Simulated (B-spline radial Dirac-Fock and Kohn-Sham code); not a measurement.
Es²⁺: non-radiative channels of the 1s vacancy

System: the Es²⁺ ion in the configuration [Rn] 5f11.

Calculated with a radial atomic solver, using independent-particle radiative and Coulomb Auger rates from relativistic LDA hole-state orbitals, with Dirac-Fock energies. Kinetic energies are configuration averages from the vacuum level; the two-hole energies are estimated from single-hole states. The rates lack the Breit term, which in heavy atoms raises K-L1L1 and K-L1L2.

```tsv
transition	kinetic energy (eV)	width (meV)	share (%)
K-L1L1	84432.3	259	11.0
K-L1L2	85361.4	437	18.5
K-L2L2	86171.5	23.1	1.0
K-L1L3	90896.7	187	7.9
K-L2L3	91752.1	395	16.7
K-L3L3	97275.9	112	4.8
K-L1M1	104458.7	108	4.6
K-L1M2	104858.3	104	4.4
K-L2M1	105371.4	72.7	3.1
K-L1M3	106180.7	47.7	2.0
K-L2M3	107099.7	85.6	3.6
K-L1N1	109634.2	29.3	1.2
K-L1N2	109824.9	28.3	1.2
K-L1N3	110187.4	13.1	0.6
K-L2N1	110558.4	18.7	0.8
K-L3M1	110861.7	29.5	1.2
K-L2N3	111113.1	22.6	1.0
K-L3M2	111267.9	71.0	3.0
K-L3M3	112593.9	48.8	2.1
K-L3M4	113219.9	12.6	0.5
K-L3N2	116234.3	18.2	0.8
K-L3N3	116597.6	13.0	0.5
K-M1M2	124727.5	17.5	0.7
K-M2M3	126441.6	15.7	0.7
```

The listed channels hold 92 % of the non-radiative rate. Summed by principal shells, of 2.36 eV in all: KLL 59.8 %, KLM 26.1 %, KLN 7.0 %, KMM 2.7 %, KLO 1.8 %, KMN 1.5 %.
